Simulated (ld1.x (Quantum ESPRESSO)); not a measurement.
## Building the TM potential for N (Z = 7) (PBE, scalar-relativistic).

ld1.x (Quantum ESPRESSO) 7.5 was run on this input:

```
&input
   title='N', zed=7., rel=1, dft='PBE', iswitch=3,
   config='[He] 2s2 2p3 3d-2',
   nld=3, rlderiv=2.70, eminld=-3.0, emaxld=5.0, deld=0.02
 /
 &inputp
   pseudotype=2, tm=.true., lloc=-2, rcloc=2.20,
   nlcc=.true., new_core_ps=.true., rcore=0.45,
   file_pseudopw='N.UPF', file_wfcaegen='ae.wfc', file_wfcncgen='nc.wfc', file_beta='beta', file_chi='chi'
 /
3
2S  1  0   2.00   0.00  0.80  0.80  0.0
2P  2  1   3.00   0.00  2.50  2.50  0.0
3D  3  2  -2.00   0.40  2.50  2.50  0.0
 &test
   configts(1)='2s2 2p3'
 /
```

Command:

```bash
ld1.x < N.in > N.out
```

Resulting log (shortened: banner, matrices, multipoles, cross overlaps and the repeated all-electron block are left out):

```
Program LD1 v.7.5
     --------------------------- All-electron run ----------------------------

     N
     scalar relativistic calculation

     atomic number is  7.00
     dft =PBE   lsd =0 sic =0 latt =0  beta=0.20 tr2=1.0E-14
     Exchange-correlation= PBE
                           (   1   4   3   4   0   0   0)
     mesh =1085 r(mesh) =  99.89202 a.u. xmin = -7.00 dx = 0.01250
     1 Ry =  13.60569312 eV, c = 137.03599908

     n l     nl                  e(Ry)          e(Ha)          e(eV)
     1 0     1S 1( 2.00)       -28.2764       -14.1382      -384.7204
     2 0     2S 1( 2.00)        -1.3658        -0.6829       -18.5828
     2 1     2P 1( 3.00)        -0.5211        -0.2606        -7.0900

     final scf error:  5.8E-15 reached in  23 iterations

     Etot =    -108.906480 Ry,     -54.453240 Ha,   -1481.748142 eV

     Ekin =     108.686336 Ry,      54.343168 Ha,    1478.752934 eV
     Encl =    -256.222520 Ry,    -128.111260 Ha,   -3486.084983 eV
     Eh   =      51.762930 Ry,      25.881465 Ha,     704.270546 eV
     Exc  =     -13.133226 Ry,      -6.566613 Ha,    -178.686639 eV

     normalization and overlap integrals

     s(1S/1S) =  1.000000  <r> =   0.2297  <r2> =    0.0714  r(max) =   0.1483
     s(2S/2S) =  1.000000  <r> =   1.3197  <r2> =    2.1153  r(max) =   1.0167
     s(2P/2P) =  1.000000  <r> =   1.4841  <r2> =    2.9193  r(max) =   0.9793

     ------------------------ End of All-electron run ------------------------

     --------------------- Generating NC pseudopotential ---------------------

      Generating local potential from pseudized AE potential:
      Matching radius rcloc =   2.2000
      Enforcing V''(0)=0 (lloc=-2)

      Local pseudo, rcloc= 2.179 Estimated cut-off energy=     6.68 Ry

      Computing core charge for nlcc:

       r > 0.45 : true rho core
      Core charge pseudized with two Bessel functions
      Integrated core pseudo-charge :   1.12

      Wfc   2S  rcut= 0.802  Using Troullier-Martins method

      Wfc   2P  rcut= 2.470  Using Troullier-Martins method

      Wfc   3D  rcut= 2.470  Using Troullier-Martins method

     ------------------- End of pseudopotential generation -------------------

     Computing logarithmic derivative in   2.71247
     Computing logarithmic derivative in   2.71247
     Computing the partial wave expansion
     R is outside the sphere for l=    0 j= 0.00
     R is outside the sphere for l=    1 j= 0.00
     R is outside the sphere for l=    2 j= 0.00

     ---------------------- Testing the pseudopotential ----------------------

     N
     scalar relativistic calculation

     atomic number is  7.00   valence charge is  5.00
     dft =PBE   lsd =0 sic =0 latt =0  beta=0.20 tr2=1.0E-14
     mesh =1085 r(mesh) =  99.89202 xmin = -7.00 dx = 0.01250

     n l     nl             e AE (Ry)        e PS (Ry)    De AE-PS (Ry)
     1 0     2S   1( 2.00)       -1.36581       -1.36583        0.00001
     2 1     2P   1( 3.00)       -0.52111       -0.52111        0.00000

     eps = 7.9E-15  iter =  5

     Etot =    -108.906480 Ry,     -54.453240 Ha,   -1481.748142 eV
     Etotps =   -21.757603 Ry,     -10.878801 Ha,    -296.027263 eV

     Ekin =      10.689998 Ry,       5.344999 Ha,     145.444836 eV
     Encl =     -32.564904 Ry,     -16.282452 Ha,    -443.068086 eV
     Ehrt =      15.802994 Ry,       7.901497 Ha,     215.010688 eV
     Ecxc =      -7.385837 Ry,      -3.692918 Ha,    -100.489427 eV
     (Ecc =      -2.870718 Ry,      -1.435359 Ha,     -39.058106 eV)
     Epseu=      -8.299855 Ry,      -4.149927 Ha,    -112.925275 eV

     ---------------------- End of pseudopotential test ----------------------
```

Generation and configuration tests took about 1.4 s on one core of a shared server CPU.
